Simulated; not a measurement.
Start from `F[C]1=[CH][GeH2]1` and change one atom or group to get `F[C]1=[CH][GeH]1[F]`.

PBE0-D4/def2-TZVP geometries, multiplicity 1.

Scalar relativity is left out up to krypton.

| property | `F[C]1=[CH][GeH2]1` |
| --- | --- |
| LUMO energy (B3LYP/def2-TZVPP) / eV | -0.56 |
| LUMO energy (ωB97M-V/def2-TZVPP) / eV | 1.56 |
| HOMO–LUMO gap (B3LYP/def2-TZVPP) / eV | 6.97 |
| size of the dipole moment (ωB97M-V/def2-TZVPP) / D | 1.58 |
| size of the dipole moment (B3LYP/def2-TZVPP) / D | 1.53 |
| HOMO energy (ωB97M-V/def2-TZVPP) / eV | -9.87 |

Give the same properties after the change, and the shifts. (Best estimate.)

The program gave:
| property | `F[C]1=[CH][GeH]1[F]` | shift |
| --- | --- | --- |
| LUMO energy (B3LYP/def2-TZVPP) / eV | -0.59 | -0.03 |
| LUMO energy (ωB97M-V/def2-TZVPP) / eV | 1.72 | 0.16 |
| HOMO–LUMO gap (B3LYP/def2-TZVPP) / eV | 7.34 | 0.37 |
| size of the dipole moment (ωB97M-V/def2-TZVPP) / D | 2.09 | 0.51 |
| size of the dipole moment (B3LYP/def2-TZVPP) / D | 2.08 | 0.55 |
| HOMO energy (ωB97M-V/def2-TZVPP) / eV | -10.30 | -0.43 |

Dipoles are sizes alone; their direction can turn.

B3LYP here is the variant with VWN-RPA as its local correlation; programs differ in this.

Positive LUMOs are unbound, so they and the gaps depend on the basis.

Wall-clock times of runs on species here (7 atoms): PBE0-D4/def2-TZVPP single point (2 runs), 2 to 2.1 s each on 2 to 4 threads; PBE0-D4/def2-TZVP vibrational analysis, 48 s on 2 threads. They ran on Arm Neoverse V2 or Intel Xeon Platinum 8488C. The hosts were shared with other jobs. The program was a development build.
